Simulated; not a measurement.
Computed order of ionisation of tennessine. At each step one electron was removed from each of the four highest sub-shells of the ion before, moves of one valence electron (up to charge 6) and the configuration listed by NIST were tried, and the lowest configuration was kept. All-electron calculation, scalar-relativistic Kohn-Sham, LDA (Slater exchange, Perdew-Wang correlation), spin-polarised, spherical densities, finite nucleus; Fermi nuclear charge, rms radius of each element as measured or else 0.836 A^(1/3) + 0.57 fm. Program: a radial shooting solver on a logarithmic mesh with Libxc functionals. Open shells are filled with parallel spins first.

Ts: lowest configuration found [Rn] 5f14 6d10 7s2 7p5; margin to the next tried (eV) 18.760; IE (eV) 9.535
Ts+: lowest configuration found [Rn] 5f14 6d10 7s2 7p4; margin to the next tried (eV) 19.630; IE (eV) 16.780
Ts2+: lowest configuration found [Rn] 5f14 6d10 7s2 7p3; margin to the next tried (eV) 20.683; IE (eV) 26.558
Ts3+: lowest configuration found [Rn] 5f14 6d10 7s2 7p2; margin to the next tried (eV) 19.827; IE (eV) 35.226
Ts4+: lowest configuration found [Rn] 5f14 6d10 7s2 7p1; margin to the next tried (eV) 21.316; IE (eV) 44.161
Ts5+: lowest configuration found [Rn] 5f14 6d10 7s2; margin to the next tried (eV) 23.054; IE (eV) 78.330
Ts6+: lowest configuration found [Rn] 5f14 6d10 7s1; margin to the next tried (eV) 10.347; IE (eV) 91.492
Ts7+: lowest configuration found [Rn] 5f14 6d10; margin to the next tried (eV) 10.992; IE (eV) 117.20
Ts8+: lowest configuration found [Rn] 5f14 6d9; margin to the next tried (eV) 75.243; IE (eV) 133.83
Ts9+: lowest configuration found [Rn] 5f14 6d8; margin to the next tried (eV) 76.549; IE (eV) 150.85
Ts10+: lowest configuration found [Rn] 5f14 6d7; margin to the next tried (eV) 77.900; IE (eV) 168.21
Ts11+: lowest configuration found [Rn] 5f14 6d6; margin to the next tried (eV) 79.304; IE (eV) 185.85
Ts12+: lowest configuration found [Rn] 5f14 6d5; margin to the next tried (eV) 80.775; IE (eV) 208.57
Ts13+: lowest configuration found [Rn] 5f14 6d4; margin to the next tried (eV) 77.463; IE (eV) 227.36

Open shells are spherical and high-spin; term and fine-structure splittings are not resolved. Spin-orbit splitting is averaged out at the scalar-relativistic level.

Run times: 15 timed runs behind this took 0.27 to 2.9 s of wall time each (median 0.3 s), on one thread (processor not recorded).
